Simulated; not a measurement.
`CC[O][AlH2]` + HI → `[AlH2][I]` + ethanol  (ligand exchange at the Al–O bond)

Gas-phase electronic energies from the program, PBE0-D4/def2-TZVP geometries. CCSD(T)/CBS is the MP2 limit (def2-TZVPP, def2-QZVPP) plus CCSD(T) − MP2 in def2-TZVPP, frozen cores. Functionals use def2-TZVPP. B3LYP here is the variant with VWN-RPA as its local correlation; programs differ in this. HSE06 is defined as in plane-wave codes. def2 core potentials past Kr. For I outer-core shells are correlated without core-valence functions, which leaves a few kJ/mol of doubt a bond. One conformer a species, not always the lowest.

```csv
level,ΔE (kJ/mol)
revPBE-D4,-19.3
r2SCAN-D4,-18.4
B97M-V,-7.9
B3LYP-D4,-10.1
r2SCAN,-19.2
PBE0,-28.0
HSE06,-28.7
BHLYP,-16.3
```

Task: What does CCSD(T)/CBS give? (Estimate.)

Result: Computed: -21.2 kJ/mol. The listed levels differ from it by 1.9, 2.8, 13.3, 11.1, 2.0, -6.8, -7.5, 4.9 kJ/mol.

Largest T1 diagnostic among the species: 0.012.

At CCSD(T), def2-SVP lies +11.3 kJ/mol from the extrapolated value and def2-TZVPP +6.6 kJ/mol. Leaving LDA and LC-ωPBE aside and taking each functional with its dispersion term where it has one, the values, not all of them listed here, spread over 23.0 kJ/mol, from HSE06-D4 to BLYP-D4. LDA lies +7.6 kJ/mol from PBE without D4. From r2SCAN to r2SCAN0 (25 % exact exchange), in def2-TZVPP and without D4, ΔE moves by −5.1 kJ/mol.

CCSD(T)/CBS has its own doubt, a few kJ/mol and more with outer-core shells, so smaller differences from it don't rank the levels.

Wall-clock times of runs on species here (2 to 11 atoms): LC-wPBE/def2-TZVPP single point, 0.65 s on 4 threads; PBE0-D4/def2-TZVPP single point (4 runs), 0.35 to 3.9 s each on 2 to 4 threads; HSE06-D4/def2-TZVPP single point, 4.9 s on 2 threads; PBE0-D4/def2-TZVP vibrational analysis (4 runs), 3.6 s to 3.3 min each on 2 to 4 threads. The processor was Arm Neoverse V2 (where recorded). Some hosts were shared, and the program was a development build.
